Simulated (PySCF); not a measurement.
Metal series M(NH3)4 2+, each in one or more spin states. Gas-phase values, no solvent. Multiplicities are imposed; where one is given, it is not shown to be the lowest.

The spin population on the central atom (Mulliken) from two functionals at the same geometries (PBE-D3(BJ)/def2-SVP), both in PySCF: PBE-D3(BJ)/def2-TZVP and TPSSh-D3(BJ)/def2-TZVP. 

| species | PBE-D3(BJ)/def2-TZVP |
|---|---|
| M = Fe, multiplicity 3 ([Fe(NH3)4]2+ (excited triplet)) | 2.16 |
| M = Fe, multiplicity 5 ([Fe(NH3)4]2+ (lower quintet)) | 3.80 |
| M = Co, multiplicity 2 ([Co(NH3)4]2+ (excited doublet)) | 1.07 |
| M = Co, multiplicity 4 ([Co(NH3)4]2+ (lower quartet)) | 2.68 |
| M = Ni, multiplicity 3 | 1.61 |
| M = Cu, multiplicity 2 | 0.51 |
| M = Rh, multiplicity 2 ([Rh(NH3)4]2+) | 1.02 |
| M = Ir, multiplicity 2 ([Ir(NH3)4]2+) | 1.03 |

Q: What does TPSSh-D3(BJ)/def2-TZVP give for each?

A: 
- M = Fe, multiplicity 3 ([Fe(NH3)4]2+ (excited triplet)): 2.15
- M = Fe, multiplicity 5 ([Fe(NH3)4]2+ (lower quintet)): 3.88
- M = Co, multiplicity 2 ([Co(NH3)4]2+ (excited doublet)): 1.08
- M = Co, multiplicity 4 ([Co(NH3)4]2+ (lower quartet)): 2.79
- M = Ni, multiplicity 3: 1.72
- M = Cu, multiplicity 2: 0.57
- M = Rh, multiplicity 2 ([Rh(NH3)4]2+): 1.04
- M = Ir, multiplicity 2 ([Ir(NH3)4]2+): 1.03
Over these rows, drawn at random from the members with no instability flagged (it was tested for open shells, ions and some series alone), PBE minus TPSSh-D3(BJ): mean -0.05, from -0.11 to +0.02.
